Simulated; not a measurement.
The gradient vanishes at this geometry of [GeH(SiH3)2]+ (point group Cs).

```xyz
10

Ge    -0.5063     0.0000     0.5762
H     -1.5709     0.0000     1.6770
Si    -1.4315     0.0000    -1.6542
H     -0.3022     0.0000    -2.5922
H     -2.2366    -1.2330    -1.6719
H     -2.2366     1.2330    -1.6719
Si     1.8048     0.0000     1.2781
H      1.8246     0.0000     2.7457
H      2.3272    -1.2288     0.6567
H      2.3272     1.2288     0.6567
```
Charge +1, spin multiplicity 1.

**Question.** A frequency calculation with frozen-core MP2/def2-TZVP, restricted follows. What does it show?

**Answer.** First-order saddle, 53i cm⁻¹. Harmonic wavenumbers (cm⁻¹): 53i, 25, 78, 286, 299, 366, 429, 455, 561, 568, 698, 854, 882, 940, 943, 952, 956, 2219, 2309, 2310, 2335, 2337, 2361, 2363. The lowest imaginary mode moves mainly H10, H9, H8. Stepping along it and relaxing lowers the energy by 0.14 kcal/mol: the bonds are kept, in a shape that is trigonal planar (that point against this one: another conformation, H–Si–Ge–Si torsions 8/9/111/112/130° against 0/59/121/180°), and the point group is then C2 (minimum).
